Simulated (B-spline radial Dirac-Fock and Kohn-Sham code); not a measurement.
Ionisation of each subshell: Cf¹⁵⁺

System: californium as Cf¹⁵⁺ in the configuration 1s2 2s2 2p6 3s2 3p6 3d10 4s2 4p6 4d10 4f14 5s2 5p6 5d10 5f3 6s2; nuclear rms radius 5.8435 fm (A = 251).

Level of theory: ΔSCF Dirac-Fock with Breit, self-energy and vacuum polarisation, finite nucleus, configuration average; a radial atomic solver. No correlation. Energies are counted from the vacuum level.

All terms are in eV, carry their sign (relaxation lowers the binding energy) and add up to the binding energy; ⟨r⟩ is the mean radius of the orbital in the initial state.

```
subshell  −ε (Koopmans)  relaxation    Breit  self-energy  vacuum polarisation  binding energy  ⟨r⟩ (bohr)
       K       136264.2     -103.98  -599.94      -443.72               122.09        135238.7       0.012
      L1        26515.0      -59.47   -77.11       -75.89                20.37         26322.9       0.051
      L2        25610.6      -65.82  -127.80        -9.18                 3.02         25410.8       0.041
      L3        20339.5      -58.34   -64.61        -7.06                -0.58         20208.9       0.052
      M1         7132.3      -31.21   -15.74       -17.83                 4.82          7072.4       0.133
      M2         6719.2      -33.00   -26.40        -2.63                 0.79          6658.0       0.125
      M3         5473.1      -28.93   -12.49        -1.91                -0.19          5429.6       0.145
      M4         4833.1      -32.86   -11.40         1.08                -0.21          4789.7       0.124
      M5         4591.8      -31.57    -7.58         0.48                -0.20          4552.9       0.130
      N1         2140.5      -12.10    -3.82        -4.86                 1.32          2121.1       0.288
      N2         1949.1      -12.35    -6.49        -0.61                 0.21          1929.9       0.286
      N3         1609.4      -10.35    -2.65        -0.43                -0.07          1595.9       0.322
      N4         1307.8      -10.76    -2.08         0.34                -0.07          1295.3       0.317
      N5         1246.5      -10.19    -1.13         0.19                -0.07          1235.3       0.327
      N6          848.6      -11.28    -0.22         0.32                -0.06           837.3       0.312
      N7          832.0      -10.97     0.21         0.26                -0.05           821.4       0.317
      O1          716.8       -3.00    -0.97        -1.28                 0.35           711.9       0.588
      O2          635.3       -2.88    -1.59        -0.12                 0.05           630.8       0.606
      O3          546.9       -2.19    -0.59        -0.08                -0.03           544.0       0.677
      O4          422.7       -1.91    -0.37         0.11                -0.02           420.5       0.727
      O5          408.7       -1.72    -0.16         0.07                -0.02           406.8       0.750
    O6,7          271.4       -1.06     0.08         0.07                -0.01           270.5       0.889
      P1          301.4       -0.43    -0.29        -0.39                 0.11           300.4       1.129
```

For the deepest level, K (1s), the Breit terms make up -0.444 % of the binding energy, QED -0.238 % and orbital relaxation -0.077 %.

Spin-orbit splittings: 2p 5201.9 eV, 3p 1228.4 eV, 3d 236.8 eV, 4p 334.0 eV, 4d 60.01 eV, 4f 15.93 eV, 5p 86.78 eV, 5d 13.64 eV.

Going to the tabulated ground configuration of the next ion removes an electron from O6,7 (5f), computed at 270.5 eV. NIST lists 286 ± 15 eV as the ionisation energy of this species (theoretical), +15.48 eV from the computed value. Where a p, d or f shell is open in either ion the computed value averages over both j values and all terms, while the table refers to the lowest levels; that difference holds spin-orbit splitting (largest in heavy or highly charged ions), term energies where several electrons share open shells, and correlation, and it can reach 10 % or more.
